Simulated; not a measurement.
The gradient vanishes at this geometry of [ZnH2]+ (point group D∞h).

```xyz
3

Zn     0.0078     0.0009    -0.0078
H      0.3026    -1.6342     0.1100
H     -0.3104     1.6331    -0.1021
```
Charge +1, spin multiplicity 2.

Task: Is this stationary point a minimum or a saddle point for frozen-core CCSD(T)/def2-TZVP, unrestricted? Give the evidence from the Hessian.

Result: Saddle of order 2, 129i, 128i cm⁻¹. Vibrational wavenumbers (cm⁻¹): 129i, 128i, 257, 1423. The lowest imaginary mode moves mainly H2, H3. Stepping along it and relaxing lowers the energy by 0.10 kcal/mol: the bonds are kept, in a shape that is bent, 152° (that point against this one: sorted bond angles differing by up to 27°), and the point group is then C2v (minimum). <S²> of the reference determinant is 0.91 against 0.75 for a pure state. Frozen core orbitals: 5, fewer than the noble-gas cores hold.
